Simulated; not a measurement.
Ag2+, 45 electrons, occupied as [Ar] 3d10 4s1 4p6 4d9 4f1 (not the ground configuration).

Method: scalar-relativistic Kohn-Sham, LDA (Slater exchange, Perdew-Zunger correlation), spin-polarised, spherical densities, point nucleus; open shells are filled with parallel spins first (spin-orbit coupling, left out, can overturn this in heavy ions); computed with a radial shooting solver on a logarithmic mesh with Libxc functionals.

Energy parts (hartree):
total: -5305.69868
kinetic: 5510.57136
electron-nucleus: -12773.26969
Hartree: 2099.80648
exchange-correlation: -142.80683

Orbitals (lengths in bohr, moments of r in powers of bohr; r(max) is where P^2 peaks):
[
 {"orbital": "1s up", "occ.": "1", "eigenvalue (hartree)": "-931.1430", "r(max)": "0.02018", "<r>": "0.03114"},
 {"orbital": "1s down", "occ.": "1", "eigenvalue (hartree)": "-931.1299", "r(max)": "0.02018", "<r>": "0.03114"},
 {"orbital": "2s up", "occ.": "1", "eigenvalue (hartree)": "-138.3044", "r(max)": "0.1141", "<r>": "0.1351"},
 {"orbital": "2s down", "occ.": "1", "eigenvalue (hartree)": "-138.2873", "r(max)": "0.1141", "<r>": "0.1351"},
 {"orbital": "2p up", "occ.": "3", "eigenvalue (hartree)": "-124.2807", "r(max)": "0.09115", "<r>": "0.1177"},
 {"orbital": "2p down", "occ.": "3", "eigenvalue (hartree)": "-124.2653", "r(max)": "0.09115", "<r>": "0.1177"},
 {"orbital": "3s up", "occ.": "1", "eigenvalue (hartree)": "-26.45768", "r(max)": "0.3330", "<r>": "0.3691"},
 {"orbital": "3s down", "occ.": "1", "eigenvalue (hartree)": "-26.43869", "r(max)": "0.3330", "<r>": "0.3690"},
 {"orbital": "3p up", "occ.": "3", "eigenvalue (hartree)": "-21.85107", "r(max)": "0.3260", "<r>": "0.3680"},
 {"orbital": "3p down", "occ.": "3", "eigenvalue (hartree)": "-21.83116", "r(max)": "0.3260", "<r>": "0.3679"},
 {"orbital": "3d up", "occ.": "5", "eigenvalue (hartree)": "-14.56283", "r(max)": "0.2734", "<r>": "0.3459"},
 {"orbital": "3d down", "occ.": "5", "eigenvalue (hartree)": "-14.54112", "r(max)": "0.2734", "<r>": "0.3457"},
 {"orbital": "4s up", "occ.": "1", "eigenvalue (hartree)": "-4.80121", "r(max)": "0.8178", "<r>": "0.9006"},
 {"orbital": "4s down", "occ.": "0", "eigenvalue (hartree)": "-4.73071", "r(max)": "0.8178", "<r>": "0.9020"},
 {"orbital": "4p up", "occ.": "3", "eigenvalue (hartree)": "-3.43995", "r(max)": "0.8686", "<r>": "0.9790"},
 {"orbital": "4p down", "occ.": "3", "eigenvalue (hartree)": "-3.37298", "r(max)": "0.8692", "<r>": "0.9820"},
 {"orbital": "4d up", "occ.": "5", "eigenvalue (hartree)": "-1.47039", "r(max)": "0.9992", "<r>": "1.230"},
 {"orbital": "4d down", "occ.": "4", "eigenvalue (hartree)": "-1.41554", "r(max)": "1.004", "<r>": "1.243"},
 {"orbital": "4f up", "occ.": "1", "eigenvalue (hartree)": "-0.24038", "r(max)": "4.727", "<r>": "5.215"},
 {"orbital": "4f down", "occ.": "0", "eigenvalue (hartree)": "-0.21283", "r(max)": "4.840", "<r>": "5.465"},
 {"orbital": "5s up", "occ.": "0", "eigenvalue (hartree)": "-0.98868", "r(max)": "2.082", "<r>": "2.344"},
 {"orbital": "5s down", "occ.": "0", "eigenvalue (hartree)": "-0.96424", "r(max)": "2.089", "<r>": "2.343"},
 {"orbital": "5p up", "occ.": "0", "eigenvalue (hartree)": "-0.71031", "r(max)": "2.442", "<r>": "2.797"},
 {"orbital": "5p down", "occ.": "0", "eigenvalue (hartree)": "-0.68460", "r(max)": "2.441", "<r>": "2.783"}
]

The highest occupied level is 4f up at -6.541 eV. The configuration is held as typed, so some empty levels lie below it. Spin moment in Bohr magnetons: 3.

Run on one thread of a shared host, so times are rough (Intel(R) Xeon(R) Platinum 8259CL CPU @ 2.50GHz): 0.49 s of CPU time, 0.49 s wall, 14 iterations on 2541 mesh points.
